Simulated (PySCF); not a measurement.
Species: C₉H₉FN₂.
Atom-mapped SMILES: `[CH3:1][CH2:2][c:3]1[cH:4][n:5]2[c:6]([F:7])[cH:8][cH:9][cH:10][c:11]2[n:12]1`

Probes without a nucleus sit at each ring's centroid and 1 Å off its mean plane on both sides; NICS is minus the shielding there, NICSzz its component along the normal. Level: GIAO PBE0/pcSseg-1 (PySCF, non-relativistic, gas phase) on the GFN2-xTB geometry, one conformer.

Rings: 1. C3–C4–N5–C11–N12; 2. N5–C6–C8–C9–C10–C11.

```
set  NICS(0)  NICS(1), two faces  NICS(1)zz, two faces
  P     -9.6         -9.6 / -9.6         -22.7 / -22.7
  Q    -15.3       -13.6 / -13.7         -35.3 / -36.1
```

Question: Which set (ppm) belongs to which ring?

Answer: P = 2, Q = 1.
- 1 (5-membered ring with 2 N; formal bonds all aromatic): mean NICS(1)zz -35.7 ppm, shielded, aromatic by this magnetic criterion (flat ring, no four-coordinate atom), though in fused rings the probe also feels the neighbouring ring.
- 2 (6-membered ring with N; formal bonds all aromatic): mean NICS(1)zz -22.7 ppm, shielded. The ring is flat and has no four-coordinate atom; by the NICS criterion it is aromatic, though in fused rings the probe also feels the neighbouring ring.

Question: How do the rings differ in shape?

Answer: 
```tsv
ring	bond lengths (Å)	rms pucker (Å)	HOMA	nearest outside atom to a NICS(1) probe (Å)
1	1.379, 1.361, 1.407, 1.315, 1.352	0.00	0.87	hydrogen 2.46
2	1.348, 1.358, 1.411, 1.366, 1.402, 1.407	0.00	0.82	hydrogen 2.65
```

HOMA = 1 − mean of α(R − Ropt)² over the ring bonds, with Krygowski's 1993 parameters (CC: Ropt 1.388 Å, α 257.7 Å⁻²; CN: Ropt 1.334 Å, α 93.52 Å⁻²).

Time: 2.1 min of wall time (with the writing of density and orbital grids); peak memory 1.1 GiB. Hardware: one thread, Arm Neoverse N1 (aarch64), on a shared host. This is the whole shielding run at PBE0/pcSseg-1, SCF included.

Shape of the structure used: `[CH3:1][CH2:2][c:3]1[cH:4][n:5]2[c:6]([F:7])[cH:8][cH:9][cH:10][c:11]2[n:12]1`: C1–C2–C3–C4 -94°.
